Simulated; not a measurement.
All-electron atom: Sc+ in [Ar] 3d0.5 4s1.5 (fractional occupations, a model configuration). All-electron calculation, scalar-relativistic Kohn-Sham, Wu-Cohen GGA, spin-polarised, spherical densities, finite nucleus; open shells are filled with parallel spins first; Fermi nuclear charge, rms radius 3.5459 fm. Program: a radial shooting solver on a logarithmic mesh with Libxc functionals.

Local quantities along the radius. ELF = 1/(1 + alpha^2) is the electron localisation function; alpha = (tau - tau_W)/tau_unif compares the Pauli kinetic energy density with that of the uniform gas (summed over spins); r v_xc is r times the local exchange-correlation potential of spin up (hartree bohr). tau is taken from the large components.

| r (bohr) | ELF | alpha | r v_xc |
|---|---|---|---|
| 0.004072 | 1.000 | 0.01449 | -0.1026 |
| 0.004629 | 1.000 | 0.01485 | -0.1115 |
| 0.005303 | 1.000 | 0.01534 | -0.1221 |
| 0.006075 | 1.000 | 0.01596 | -0.1341 |
| 0.006905 | 1.000 | 0.01667 | -0.1466 |
| 0.007911 | 1.000 | 0.01760 | -0.1614 |
| 0.009063 | 1.000 | 0.01875 | -0.1779 |
| 0.01038 | 1.000 | 0.02019 | -0.1960 |
| 0.0118 | 1.000 | 0.02187 | -0.2147 |
| 0.01352 | 0.999 | 0.02413 | -0.2362 |
| 0.01549 | 0.999 | 0.02702 | -0.2595 |
| 0.01761 | 0.999 | 0.03052 | -0.2828 |
| 0.02017 | 0.999 | 0.03540 | -0.3090 |
| 0.02311 | 0.998 | 0.04199 | -0.3362 |
| 0.02627 | 0.997 | 0.05042 | -0.3625 |
| 0.03009 | 0.996 | 0.06294 | -0.3905 |
| 0.03448 | 0.993 | 0.08107 | -0.4179 |
| 0.03918 | 0.989 | 0.1062 | -0.4424 |
| 0.04489 | 0.979 | 0.1466 | -0.4662 |
| 0.05143 | 0.958 | 0.2102 | -0.4869 |
| 0.05845 | 0.915 | 0.3049 | -0.5030 |
| 0.06697 | 0.822 | 0.4650 | -0.5161 |
| 0.07673 | 0.662 | 0.7143 | -0.5257 |
| 0.0872 | 0.480 | 1.041 | -0.5327 |
| 0.09991 | 0.330 | 1.426 | -0.5399 |
| 0.1145 | 0.264 | 1.670 | -0.5484 |
| 0.1301 | 0.278 | 1.613 | -0.5659 |
| 0.149 | 0.371 | 1.303 | -0.6150 |
| 0.1708 | 0.527 | 0.9479 | -0.6868 |
| 0.1956 | 0.682 | 0.6829 | -0.7572 |
| 0.2223 | 0.781 | 0.5292 | -0.8109 |
| 0.2547 | 0.836 | 0.4432 | -0.8482 |
| 0.2919 | 0.850 | 0.4195 | -0.8613 |
| 0.3317 | 0.824 | 0.4615 | -0.8507 |
| 0.38 | 0.714 | 0.6329 | -0.8183 |
| 0.4354 | 0.449 | 1.107 | -0.7692 |
| 0.4948 | 0.198 | 2.015 | -0.7154 |
| 0.5669 | 0.115 | 2.779 | -0.6692 |
| 0.6495 | 0.189 | 2.072 | -0.7172 |
| 0.7382 | 0.452 | 1.102 | -0.8293 |
| 0.8458 | 0.737 | 0.5966 | -0.9182 |
| 0.969 | 0.844 | 0.4293 | -0.9733 |
| 1.101 | 0.860 | 0.4037 | -0.9839 |
| 1.262 | 0.823 | 0.4636 | -0.9585 |
| 1.446 | 0.709 | 0.6412 | -0.9051 |
| 1.643 | 0.490 | 1.019 | -0.8327 |
| 1.882 | 0.235 | 1.806 | -0.7404 |
| 2.157 | 0.120 | 2.702 | -0.6665 |
| 2.451 | 0.128 | 2.611 | -0.6523 |
| 2.808 | 0.282 | 1.596 | -0.6899 |
| 3.217 | 0.621 | 0.7805 | -0.7190 |
| 3.686 | 0.864 | 0.3961 | -0.7178 |
| 4.189 | 0.940 | 0.2521 | -0.5982 |
| 4.799 | 0.961 | 0.2003 | -0.4409 |
| 5.499 | 0.961 | 0.2013 | -0.4218 |
| 6.249 | 0.943 | 0.2459 | -0.4026 |
| 7.16 | 0.880 | 0.3694 | -0.3120 |
| 8.203 | 0.688 | 0.6735 | -0.2078 |
| 9.323 | 0.332 | 1.418 | -0.1265 |

On this mesh the ELF has minima near r = 0.11, 0.57, 2.2 bohr, which separate the shells, and maxima near 0.29 (0.85), 1.1 (0.86), 4.8 (0.96).

The calculation behind this took 0.16 s of wall time on one thread (processor not recorded).
